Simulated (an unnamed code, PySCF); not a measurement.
Energy difference 4 R1 + R2 → 2 P1 + P2 + P3 + P4, each structure at its B3LYP-D3(BJ)/def2-TZVP stationary point, reached from a drawn start (curvature not checked).
P1: CH4 (SMILES C), charge 0, multiplicity 1.
R1, H2 (SMILES [H][H]) (charge 0, multiplicity 1):
```xyz
2

H      0.0000     0.0000     0.3720
H      0.0000     0.0000    -0.3720
```
P2, HCl (SMILES Cl) (charge 0, multiplicity 1):
```xyz
2

Cl     0.0000     0.0000     0.6410
H      0.0000     0.0000    -0.6410
```
P3: HF (SMILES F), charge 0, multiplicity 1.
P4: SiH4 (SMILES [SiH4]), charge 0, multiplicity 1.
R2: C2H6ClFSi (SMILES C[Si](C)(F)Cl), charge 0, multiplicity 1.

P less R. No zero-point or thermal terms.

Correlated levels freeze the cores. CBS: X⁻³ extrapolation of the correlation energy, Hartree–Fock from the larger set.

Programs: the unnamed code with Gaussian orbitals; PySCF for the D3/D4 terms. No computed number here is a measurement.

PBE/def2-TZVPP gives 1.572 eV for the reaction energy.

Where do these levels fall relative to PBE: PBE-D3(BJ)/def2-TZVPP, r2SCAN/def2-TZVPP, B3LYP/def2-TZVPP, wB97M-V/def2-TZVPP, B2PLYP/def2-TZVPP, MP2/CBS(cc-pV(T+d)Z, cc-pV(Q+d)Z), MP2/CBS(cc-pV(T+d)Z, cc-pV(Q+d)Z) + ΔCCSD(T)/cc-pV(T+d)Z.

PBE-D3(BJ)/def2-TZVPP 0.135; r2SCAN/def2-TZVPP 0.307; B3LYP/def2-TZVPP -0.131; wB97M-V/def2-TZVPP 0.229; B2PLYP/def2-TZVPP 0.032; MP2/CBS(cc-pV(T+d)Z, cc-pV(Q+d)Z) 0.440; MP2/CBS(cc-pV(T+d)Z, cc-pV(Q+d)Z) + ΔCCSD(T)/cc-pV(T+d)Z 0.183 eV. 6 of 7 lie above PBE; the widest gap is to MP2/CBS(cc-pV(T+d)Z, cc-pV(Q+d)Z).
